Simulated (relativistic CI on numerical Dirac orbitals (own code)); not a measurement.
**Electric-dipole transitions in Pa¹⁸⁺**

These numbers are calculated, not measured: Dirac-Coulomb-Breit CI, KLI orbitals optimised for each configuration, model QED, unscaled Slater integrals (own radial code, finite nucleus).

Configuration list (outside the closed core [Kr] 4d10 4f14): 5s2.5p6.5d5, 5s2.5p6.5d4.5f, 5s2.5p5.5d6, 5s2.5p6.5d4.6s, 5s.5p6.5d6, 5s2.5p6.5d4.6p, 5s2.5p6.5d3.5f.6s, 5s2.5p6.5d3.6s.6p, 5s2.5p6.5d4.7s, 5s2.5p6.5d3.6s2, 5s2.5p6.5d2.5f.6s2, 5s2.5p6.5d2.6s2.6p, 5s2.5p6.5d2.6s2.7s, 5p6.5d7, 5p5.5d8. Double excitations out of closed p, d and f shells are left out; levels of such configurations are missing from the list, as are those of other unlisted configurations, and high levels can miss mixing partners.

| λ vac (nm) | Lower | Upper | A (s⁻¹) | gf | Branching (%) |
| --- | --- | --- | --- | --- | --- |
| 10.548 | 5s2.5p6.5d5 6S_5/2 [2] | 5s2.5p6.5d4.5f 2G°_7/2 [189] | 1.35e+10 | 1.80e-01 | 31.8 |
| 10.617 | 5s2.5p6.5d5 6S_5/2 [2] | 5s2.5p6.5d4.5f 4D°_7/2 [180] | 1.34e+10 | 1.81e-01 | 34.2 |
| 10.670 | 5s2.5p6.5d5 6S_5/2 [2] | 5s2.5p5.5d6 2F°_7/2 [174] | 6.83e+09 | 9.32e-02 | 26.8 |
| 10.799 | 5s2.5p6.5d5 6S_5/2 [2] | 5s2.5p6.5d4.5f 4P°_5/2 [153] | 1.28e+10 | 1.35e-01 | 31.4 |
| 10.812 | 5s2.5p6.5d5 4G_7/2 [3] | 5s2.5p6.5d4.5f 2G°_7/2 [189] | 7.42e+09 | 1.04e-01 | 17.5 |
| 10.850 | 5s2.5p6.5d5 4G_11/2 [5] | 5s2.5p6.5d4.5f 4H°_9/2 [192] | 6.98e+09 | 1.23e-01 | 33.4 |
| 10.874 | 5s2.5p6.5d5 4G_11/2 [5] | 5s2.5p5.5d6 2G°_9/2 [188] | 8.44e+09 | 1.50e-01 | 47.6 |
| 10.880 | 5s2.5p6.5d5 4D_3/2 [4] | 5s2.5p6.5d4.5f 2F°_5/2 [184] | 8.83e+09 | 9.40e-02 | 46.3 |
| 10.884 | 5s2.5p6.5d5 4G_7/2 [3] | 5s2.5p6.5d4.5f 4D°_7/2 [180] | 8.52e+09 | 1.21e-01 | 21.8 |
| 10.917 | 5s2.5p6.5d5 4G_11/2 [5] | 5s2.5p6.5d4.5f 4L°_13/2 [185] | 2.87e+10 | 7.19e-01 | 99.5 |
| 10.966 | 5s2.5p6.5d5 6S_5/2 [2] | 5s2.5p6.5d4.5f 4H°_7/2 [133] | 5.67e+09 | 8.18e-02 | 33.7 |
| 10.992 | 5s2.5p6.5d5 4G_11/2 [5] | 5s2.5p6.5d4.5f 4G°_11/2 [175] | 6.28e+09 | 1.37e-01 | 56.8 |
| 10.996 | 5s2.5p6.5d5 4D_5/2 [7] | 5s2.5p6.5d4.5f 2G°_7/2 [189] | 1.37e+10 | 1.99e-01 | 32.4 |
| 11.005 | 5s2.5p6.5d5 4G_11/2 [5] | 5s2.5p6.5d4.5f 6G°_11/2 [172] | 7.68e+09 | 1.67e-01 | 66.2 |
| 11.023 | 5s2.5p6.5d5 4P_5/2 [1] | 5s2.5p6.5d4.5f 4G°_7/2 [79] | 2.36e+10 | 3.43e-01 | 95.7 |
| 11.025 | 5s2.5p6.5d5 4G_9/2 [6] | 5s2.5p6.5d4.5f 4D°_7/2 [180] | 9.07e+09 | 1.32e-01 | 23.2 |
| 11.051 | 5s2.5p6.5d5 4G_11/2 [5] | 5s2.5p5.5d6 4G°_11/2 [162] | 8.35e+09 | 1.83e-01 | 55.2 |
| 11.076 | 5s2.5p6.5d5 4G_7/2 [3] | 5s2.5p6.5d4.5f 4P°_5/2 [153] | 1.66e+10 | 1.83e-01 | 40.6 |
| 11.140 | 5s2.5p6.5d5 4P_5/2 [1] | 5s2.5p5.5d6 2F°_5/2 [70] | 6.37e+09 | 7.11e-02 | 26.4 |
| 11.180 | 5s2.5p6.5d5 4G_9/2 [6] | 5s2.5p6.5d4.5f 4H°_7/2 [156] | 2.57e+10 | 3.85e-01 | 67.3 |
| 11.203 | 5s2.5p6.5d5 4G_11/2 [5] | 5s2.5p5.5d6 2G°_9/2 [141] | 6.94e+09 | 1.31e-01 | 49.3 |
| 11.279 | 5s2.5p6.5d5 4G_9/2 [6] | 5s2.5p6.5d4.5f 4H°_7/2 [143] | 1.15e+10 | 1.75e-01 | 64.8 |
| 11.322 | 5s2.5p6.5d5 4G_9/2 [6] | 5s2.5p6.5d4.5f 6H°_11/2 [140] | 5.01e+09 | 1.15e-01 | 71.1 |
| 11.330 | 5s2.5p6.5d5 4P_5/2 [1] | 5s2.5p6.5d4.5f 4G°_5/2 [61] | 6.07e+09 | 7.01e-02 | 62.9 |
| 11.366 | 5s2.5p6.5d5 4G_11/2 [5] | 5s2.5p6.5d4.5f 4F°_9/2 [128] | 1.63e+10 | 3.16e-01 | 77.1 |
| 11.388 | 5s2.5p6.5d5 4G_11/2 [5] | 5s2.5p6.5d4.5f 4I°_13/2 [126] | 3.71e+09 | 1.01e-01 | 95.0 |
| 11.510 | 5s2.5p6.5d5 6S_5/2 [2] | 5s2.5p5.5d6 6P°_3/2 [91] | 2.26e+10 | 1.79e-01 | 66.4 |
| 11.526 | 5s2.5p6.5d5 4G_7/2 [3] | 5s2.5p6.5d4.5f 6H°_7/2 [107] | 5.58e+09 | 8.89e-02 | 46.8 |
| 11.570 | 5s2.5p6.5d5 4G_11/2 [5] | 5s2.5p5.5d6 2G°_9/2 [110] | 2.07e+10 | 4.15e-01 | 87.0 |
| 11.739 | 5s2.5p6.5d5 2F_7/2 [9] | 5s2.5p5.5d6 4D°_5/2 [121] | 1.26e+10 | 1.56e-01 | 64.0 |

Terms are leading LS components. Brackets give the number of a level in order of energy, since labels repeat. The list gives strong lines, with weight on those to low levels, without lines whose two gauges differ by over a factor of 2.5, among the lowest 200 of 1774 levels, so that lines to higher ones, which can be the strongest, are missing. Levels whose partners in the same complex of configurations lie outside the list can be far off, and so can their lines. Rates are taken at the computed energies, electric ones in the length gauge.

At this charge energies of transitions that change n are usually good to better than 1 %, and those within a shell (Δn = 0) to a few per cent. Terms inside the open d or f shell come out 10 to 20 % too wide with unscaled integrals.

LS names give the leading component of a level, which can be under half, so a name can repeat, a term be missing and a line seem to break the LS rules.

Time and hardware: the run behind this took 1.3 s (wall time) on one thread of Intel Xeon 6975P-C (Granite Rapids). The host was shared with other jobs.
